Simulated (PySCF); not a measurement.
Ranking problems on computed properties.

Each SMILES stands for a single optimised conformer of the isolated species, non-relativistic unless stated. Electronic properties by PySCF.

Dipoles, sizes and rotational constants follow the conformer. The torsions of the flexible species, by atom-mapped SMILES:
- `[CH3:1][C@@H:2]([SiH3:3])[Si@@H:4]([CH3:5])[CH2:6][CH2:7][SiH3:8]`: C1–C2–Si4–C5 173°, C2–Si4–C6–C7 176°, Si4–C6–C7–Si8 179°
- `[CH3:1][C:2]#[C:3][SiH2:4][SiH2:5][C@@H:6]([F:7])[O:8][CH3:9]`: C3–Si4–Si5–C6 -161°, Si4–Si5–C6–F7 -150°, Si5–C6–O8–C9 175°
- `[CH3:1][CH:2]([CH3:3])[NH:4][SiH2:5][NH:6][CH:7]=[O:8]`: C1–C2–N4–Si5 -84°, C2–N4–Si5–N6 -175°, N4–Si5–N6–C7 175°, Si5–N6–C7–O8 2°
- `[CH3:1][S:2][c:3]1[cH:4][cH:5][cH:6][cH:7][n:8]1`: C1–S2–C3–C4 180°
- `[CH3:1][O:2][Si@@H:3]1[CH2:4][C:5]([CH2:6][SiH3:7])=[C:8]1[F:9]`: C1–O2–Si3–C4 173°, C4–C5–C6–Si7 -83°
- `[CH3:1][CH2:2][NH:3][C:4](=[O:5])[SiH2:6][NH:7][CH3:8]`: C1–C2–N3–C4 112°, C2–N3–C4–O5 4°, N3–C4–Si6–N7 35°, C4–Si6–N7–C8 56°
- `[CH3:1]/[CH:2]=[N:3]\[Si@H:4]([NH2:5])[O:6][CH2:7][CH3:8]`: C2–N3–Si4–N5 -118°, N3–Si4–O6–C7 51°, Si4–O6–C7–C8 172°, H–N5–Si4–N3 -165°, H–N5–Si4–N3 59°
- `[CH2:1]=[CH:2][Si@:3]([NH2:4])([NH:5][CH3:6])[O:7][CH3:8]`: C1–C2–Si3–N4 -73°, C2–Si3–N5–C6 67°, C2–Si3–O7–C8 52°, H–N4–Si3–C2 82°, H–N4–Si3–C2 -54°
- `[CH3:1][CH:2]([CH3:3])[Si@@H:4]([SH:5])[C:6]([CH3:7])([F:8])[F:9]`: C1–C2–Si4–S5 176°, C2–Si4–C6–C7 -177°, H–S5–Si4–C2 71°
- `[CH3:1]/[CH:2]=[C:3](/[CH2:4][OH:5])[CH2:6][Cl:7]`: C2–C3–C4–O5 -121°, C2–C3–C6–Cl7 -83°, H–O5–C4–C3 63°

The conformers of `CC[C@@H]1OCC[C@H](F)O1`, `N#C[C@H]1C=CSCC1` and `C=C[C@@H]1CCCN1` aren't listed.

Problem. Rank by HOMO energy, lowest first (PBE0/pcSseg-1 at GFN2-xTB geometries).
A. `CC#C[SiH2][SiH2][C@@H](F)OC`
B. `CC[C@@H]1OCC[C@H](F)O1`
C. `CC(C)N[SiH2]NC=O`
D. `CCNC(=O)[SiH2]NC`
E. `C[C@@H]([SiH3])[Si@@H](C)CC[SiH3]`
F. `CO[Si@@H]1CC(C[SiH3])=C1F`
G. `CSC1=CC=CC=N1`

Solution. B (-7.96 eV), E (-7.65 eV), A (-7.38 eV), C (-6.91 eV), F (-6.75 eV), D (-6.64 eV), G (-6.29 eV).

Problem. Rank by dipole moment, highest first (PBE0/pcSseg-1 at GFN2-xTB geometries).
A. `C/C=N\[Si@H](N)OCC`
B. `CO[C@H](F)[SiH2][SiH2]C#CC`
C. `CCNC(=O)[SiH2]NC`
D. `CC(C)[Si@@H](S)C(C)(F)F`
E. `C=C[Si@](N)(NC)OC`

Solution. C (4.24 D), A (2.02 D), B (1.81 D), E (0.91 D), D (0.53 D).

Problem. Rank by HOMO–LUMO gap, lowest first (PBE0/pcSseg-1 at GFN2-xTB geometries).
A. `C/C=C(/CO)CCl`
B. `CC(C)[Si@@H](S)C(C)(F)F`
C. `CC#C[SiH2][SiH2][C@H](OC)F`
D. `CSc1ccccn1`
E. `CCNC(=O)[SiH2]NC`
F. `C1O[C@H](O[C@H](C1)F)CC`
G. `N1CCC[C@H]1C=C`
H. `N#C[C@H]1C=CSCC1`

Solution. D (5.51 eV), H (6.16 eV), E (6.56 eV), A (6.92 eV), G (7.03 eV), C (7.26 eV), B (7.79 eV), F (9.36 eV).

Problem. Give the two extremes of that set in kcal/mol.

Solution. `CSc1ccccn1`: 127 kcal/mol; `CC[C@@H]1OCC[C@H](F)O1`: 216 kcal/mol.

Problem. Rank by smallest rotational constant, lowest first (GFN2-xTB).
A. `CC#C[SiH2][SiH2][C@@H](F)OC`
B. `C[C@@H]([SiH3])[Si@@H](C)CC[SiH3]`
C. `CCNC(=O)[SiH2]NC`
D. `CO[Si@@H]1CC(C[SiH3])=C1F`
E. `CC(C)N[SiH2]NC=O`
F. `C=C[Si@](N)(NC)OC`

Solution. A (0.367 GHz), B (0.464 GHz), D (0.558 GHz), E (0.648 GHz), C (0.833 GHz), F (1.149 GHz).

Problem. Give the two extremes of that set in cm⁻¹.

Solution. `CC#C[SiH2][SiH2][C@@H](F)OC`: 0.0122 cm⁻¹; `C=C[Si@](N)(NC)OC`: 0.0383 cm⁻¹.

Time and hardware: 13 timed runs behind this (PBE0/pcSseg-1 NMR shielding; inputs of 15 to 26 atoms) took 23 s to 3.3 min of wall time each (median 48 s), on one thread of various Arm Neoverse and Intel Xeon processors (where recorded). Some hosts were shared with other jobs, which can slow a run.
